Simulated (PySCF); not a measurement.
C2H5ClSi2, SMILES ClC1=C[SiH2][SiH2]1. Heavy atoms are numbered as in [Cl:1][C:2]1=[CH:3][SiH2:4][SiH2:5]1. Hydrogens are named by the atom that carries them.

Coordinates come from a r2SCAN-D4/def2-SVP optimisation. This is a generated structure with no PubChem entry under its InChIKey; it may be hypothetical.

All values below come from B3LYP/def2-TZVP (PySCF).

ESP charges are fitted to the potential on shells at 1.4 to 2.0 van der Waals radii. Atomic charges (e), one atom of each kind:

```csv
atom,meta-Löwdin,ESP fit,IAO,Mulliken
Cl1,-0.05,-0.09,-0.03,-0.11
C2,-0.18,-0.01,-0.26,0.00
C3 (CH),-0.33,-0.22,-0.41,-0.23
Si4 (SiH2),0.40,0.20,0.51,0.19
Si5 (SiH2),0.39,0.15,0.50,0.18
H on C3,0.13,0.15,0.16,0.12
H on Si4,-0.09,-0.06,-0.12,-0.04
H on Si5,-0.08,-0.03,-0.11,-0.03
```

Computed Mayer and Wiberg (Löwdin basis) orders of the bonds:
```
bond     Mayer  Wiberg
-------  -----  ------
Cl1–C2    1.04    1.71
C2–C3     1.76    1.99
C3–Si4    0.95    1.11
C2–Si5    0.90    1.08
Si4–Si5   0.94    1.04
```
